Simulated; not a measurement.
## Ligand exchange: C3H8Sn + Y(CH3)2F → C2H5FSn + Y(CH3)3

Gas-phase species: C3H8Sn `C=[CH][SnH2][CH3]`, singlet; Y(CH3)2F, singlet; C2H5FSn `C=[CH][SnH2][F]`, singlet; Y(CH3)3, singlet. The partners trade CH3 for F: Sn–CH3 and Y–F bonds give way to Sn–F and Y–CH3.

Shapes, held fixed at every level: PBE0-D4/def2-TZVP. Flexible molecules stand in one conformer, not always the lowest. Programs: an electronic-structure code. Electronic energies: no zero-point or thermal term.

| level | kind | ΔE (kJ/mol) | less CCSD(T)/def2-TZVPP |
| --- | --- | --- | --- |
| HF/def2-SVP | Hartree–Fock | +194.3 | +10.8 |
| PBE-D4/def2-TZVPP | GGA | +177.9 | -5.6 |
| B3LYP-D4/def2-TZVPP | global hybrid | +178.7 | -4.8 |
| BHLYP-D4/def2-TZVPP | global hybrid | +180.2 | -3.3 |
| wB97X-V/def2-TZVPP | range-separated hybrid | +182.0 | -1.5 |
| MP2/def2-SVP | perturbation theory | +205.8 | +22.3 |
| CCSD/def2-SVP | coupled cluster or CI | +203.6 | +20.1 |
| CCSD(T)/def2-TZVPP | coupled cluster or CI | +183.5 | 0.0 |

The highest level, CCSD(T)/def2-TZVPP, gives ΔE = +183.5 kJ/mol; the levels span +177.9 to +205.8. The column of differences is taken from that level and isn't an error. No measured value is set beside it here. For atoms past krypton def2 sets carry core potentials with scalar relativity. Outer-core shells of Sn, Y are correlated, in sets that cover them unevenly.

Cost: 21 timed runs behind this (inputs of 9 to 13 atoms) needed 0.7 s to 1.9 min of wall time each (median 3.9 s), on 4 threads of various AMD EPYC and Intel Xeon processors. For example: PBE-D4/def2-TZVPP single point (3 runs), 0.7 to 2.6 s each; PBE0-D4/def2-TZVP vibrational analysis (3 runs), 35 s to 1.9 min each. This isn't a like-for-like benchmark. The hosts were shared, so the times are rough. The program was a development build.
